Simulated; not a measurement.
Results of a calculation; reference values are marked as such.
Q: The mean radii <r> (bohr) of the occupied orbitals of an atom or ion are listed with their occupations. Level of theory: Dirac Kohn-Sham, exchange-only PBE, spin-unpolarised, spherical densities, finite nucleus; Fermi nuclear charge, rms radius of each element as measured or else 0.836 A^(1/3) + 0.57 fm (a radial shooting solver on a logarithmic mesh with Libxc functionals).

orbital  occ.      <r>
1s1/2       2  0.01480
2s1/2       2  0.06112
2p1/2       2  0.04980
2p3/2       4  0.05916
3s1/2       2   0.1523
3p1/2       2   0.1426
3p3/2       4   0.1573
3d3/2       3   0.1345

Name the element and its charge. Open shells, if any, fill j = l - 1/2 first.

A: Z = 87, francium, charge +66: Fr66+ in [Ar] 3d3. The 1s radius gives Z: for a bare nucleus <r> = (2 gamma + 1)/(2Z) with gamma = sqrt(1 - (Z/c)^2), 0.01463 bohr for Z = 87, and screening makes it slightly larger (0.01480 here). The occupations add up to 21, and the charge is Z minus that.

The run behind this took 0.08 s (wall time) on one thread (processor not recorded).
